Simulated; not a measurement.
Reactions of C$_{3}$H$_{7}$B (`BC=CC`).

Computed with an electronic-structure code on PBE0-D4/def2-TZVP structures; ΔE is electronic, products minus reactants. CCSD(T)/CBS adds triple-zeta CCSD(T) − MP2 to the extrapolated MP2 energy (def2 sets, frozen cores). This one scheme is used for every species. Double bonds are as drawn, so ΔE can hold a change between cis and trans. One conformer a species, not always the lowest.

Problem. Order these by ΔE at CCSD(T)/CBS, lowest first. (An estimate is asked.)
A. `B/C=C/C` + `CB(N)N` → `BNB(C)N` + propene
B. `B/C=C/C` → `CC1BC1`
C. `B/C=C/C` + `NC1C=C1` → `C/C=C\BN` + `C1=CC1`
D. `B/C=C/C` → `B1CCC1`
E. `B/C=C/C` + `CC(F)S` → `BC(C)F` + `C/C=C/S`
F. `B/C=C/C` + `CCN` → `BNCC` + propene

Solution. C (-1.89 eV), F (-1.30 eV), A (-1.05 eV), D (+0.16 eV), E (+0.43 eV), B (+0.75 eV).

Largest T1 diagnostic: 0.012, for `C/C=C\BN`.

Wall times of runs on species here: PBE0-D4/def2-TZVP vibrational analysis (14 runs), 9.5 s to 4.3 min each. They ran on 2 to 4 threads of various AMD EPYC, Arm Neoverse and Intel Xeon processors (where recorded). Some shared hosts; development build.
